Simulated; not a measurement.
The numbers below are computed, except where a source is named.
Species: the neon ion Ne+. Configuration: 1s1.75 2s2 2p5.25 (fractional occupations, a model configuration). Code: a radial shooting solver on a logarithmic mesh with Libxc functionals. Model: non-relativistic Kohn-Sham, PBEsol, spin-unpolarised, spherical densities, point nucleus.

Normalised radial functions P(r) = r R(r), r in bohr:

```
   r/bohr * 1s, o 2s, + 2p (the largest magnitude, 2.27, reaches the edge; | marks zero, & curves that meet)
 0.006853                             +o   *
  0.00837                             +o    *
  0.01031                             + o    *
  0.01269                             + o     *
   0.0155                             + o       *
  0.01908                             +  o       *
  0.02349                             +  o         *
  0.02892                             +   o           *
  0.03533                             +   o             *
  0.04349                             |+   o              *
  0.05355                             |+   o                 *
  0.06541                             |+    o                  *
  0.08053                             | +   o                   *
  0.09915                             | +   o                    *
   0.1221                             |  + o                     *
   0.1491                             |   &                    *
   0.1836                             | o   +               *
    0.226                            o|      +          *
   0.2761                         o   |        +    *
   0.3399                      o      |        *+
   0.4185                   o         |     *    +
   0.5152                 o           |  *        +
   0.6293                o            |*          +
   0.7748                o            *           +
    0.954                  o          *         +
    1.165                    o        *       +
    1.435                       o     *     +
    1.766                         o   *   +
    2.175                           o *  +
    2.656                            o*+
     3.27                             &+
```

1s: eigenvalue -869.31 eV, 0 radial nodes, <r> = 0.157 bohr, 90 % of the charge inside 0.281 bohr. 2s: eigenvalue -56.355 eV, 1 radial node at r = 0.216 bohr, <r> = 0.856 bohr, 90 % of the charge inside 1.37 bohr. 2p: eigenvalue -33.346 eV, 0 radial nodes, <r> = 0.862 bohr, 90 % of the charge inside 1.48 bohr.

Time and hardware: the calculation behind this needed 0.05 s (wall time) on one thread (processor not recorded).
